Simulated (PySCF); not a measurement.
Identify the unknown among the candidates.

| technique | computed result |
| --- | --- |
| Polarisability | 92.3 au [CAM-B3LYP/def2-SVPD] |
| UV, first state | lowest singlet excitation: 4.81 eV (258 nm, f = 0.113) [TDDFT CAM-B3LYP/def2-SVPD] |
| Rotational structure | rotational constants A, B, C: 3.570, 1.990, 1.426 GHz [GFN2-xTB] |
| Dipole | 0.76 D [CAM-B3LYP/def2-SVPD] |
| Triplet | lowest triplet excitation (Tamm–Dancoff): 3.22 eV [TDA CAM-B3LYP/def2-SVPD] |
| UV, strongest line | among the 8 lowest singlet transitions: S4 at 6.50 eV (191 nm, f = 0.353) [TDDFT CAM-B3LYP/def2-SVPD] |

Gas-phase values; electronic properties from PySCF, density fitting. Levels stand in brackets. Isolated species at its GFN2-xTB geometry (one conformer only).

Question: Which candidate is it?
A. `CC#CCC=C=CC`
B. `CC1=CC[C@@H]2C=C[C@H]12`
C. `CC1=CC=CC=CC1`
D. `C[C@]12C=C[C@H](C=C1)C2`

Answer: C. It is `CC1=CC=CC=CC1`. Numbering: `[CH3:1][C:2]1=[CH:3][CH:4]=[CH:5][CH:6]=[CH:7][CH2:8]1`. Its formula, C8H10, gives 4 degrees of unsaturation: 1 ring and 3 π bonds in the structure found. The optimised geometry has point group C1 and is an asymmetric top.

The others, at the same levels:
- `C[C@]12C=C[C@H](C=C1)C2` fails: its computed lowest singlet excitation is 5.08 eV (244 nm, f = 0.000) (against 4.81 eV), lowest triplet excitation (Tamm–Dancoff) is 3.48 eV (against 3.22 eV) and strongest line among the 8 lowest singlet transitions is S6 at 7.21 eV (172 nm, f = 0.189) (against S4 at 6.50 eV).
- `CC1=CC[C@@H]2C=C[C@H]12` fails: its computed lowest singlet excitation is 6.06 eV (204 nm, f = 0.024) (against 4.81 eV), lowest triplet excitation (Tamm–Dancoff) is 4.23 eV (against 3.22 eV) and strongest line among the 8 lowest singlet transitions is S5 at 7.17 eV (173 nm, f = 0.272) (against S4 at 6.50 eV).
- `CC#CCC=C=CC` fails: its computed lowest singlet excitation is 5.94 eV (209 nm, f = 0.003) (against 4.81 eV), lowest triplet excitation (Tamm–Dancoff) is 4.62 eV (against 3.22 eV) and strongest line among the 8 lowest singlet transitions is S8 at 7.08 eV (175 nm, f = 0.070) (against S4 at 6.50 eV).

Each candidate is one conformer, not necessarily the lowest. The conformers computed, where there is a choice (atom-mapped SMILES and torsion angles):
- `[CH3:1][C:2]#[C:3][CH2:4][CH:5]=[C:6]=[CH:7][CH3:8]`: C3–C4–C5–C6 -120°

The conformers of `C[C@]12C=C[C@H](C=C1)C2` and `CC1=CC[C@@H]2C=C[C@H]12` aren't listed.

Time and hardware: 4 timed runs behind this (TDDFT CAM-B3LYP/def2-SVPD; inputs of 18 atoms) took 44 to 98 s of wall time each, on one thread of Arm Neoverse N1 or Intel Xeon at 2.7 GHz (where recorded). Some hosts were shared with other jobs, which can slow a run.
